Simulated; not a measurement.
The numbers below are computed, except where a source is named.
The curium ion Cm4+, configuration [Rn] 5f6 (the NIST ground configuration). Level of theory: scalar-relativistic Kohn-Sham, BP86, spin-polarised, spherical densities, point nucleus; open shells are filled with parallel spins first (spin-orbit coupling, left out, can overturn this in heavy ions) (a radial shooting solver on a logarithmic mesh with Libxc functionals).

Normalised radial functions P(r) = r R(r), r in bohr:

```
   r/bohr * 6s down (the largest magnitude, 1.04, reaches the edge; | marks zero)
0.0009564                             | *
 0.001296                             | *
 0.001757                             |  *
 0.002362                             |  *
 0.003201                             |   *
 0.004338                             |   *
 0.005832                             |   *
 0.007904                             |  *
  0.01071                             | *
   0.0144                             *
  0.01952                          *  |
  0.02624                        *    |
  0.03557                        *    |
   0.0482                          *  |
  0.06481                             | *
  0.08783                             |      *
    0.119                             |     *
     0.16                           * |
   0.2169                   *         |
    0.294                       *     |
   0.3952                             |        *
   0.5356                             |              *
   0.7259                            *|
    0.976       *                     |
    1.323  *                          |
    1.793            *                |
     2.41                       *     |
    3.266                            *|
    4.427                             *
    5.952                             *
```

6s down: eigenvalue -93.052 eV, 5 radial nodes at r = 0.0142, 0.0590, 0.152, 0.333, 0.714 bohr, <r> = 1.33 bohr, 90 % of the charge inside 1.88 bohr.

Time and hardware: the run behind this took 0.43 s of wall time on one thread (processor not recorded).
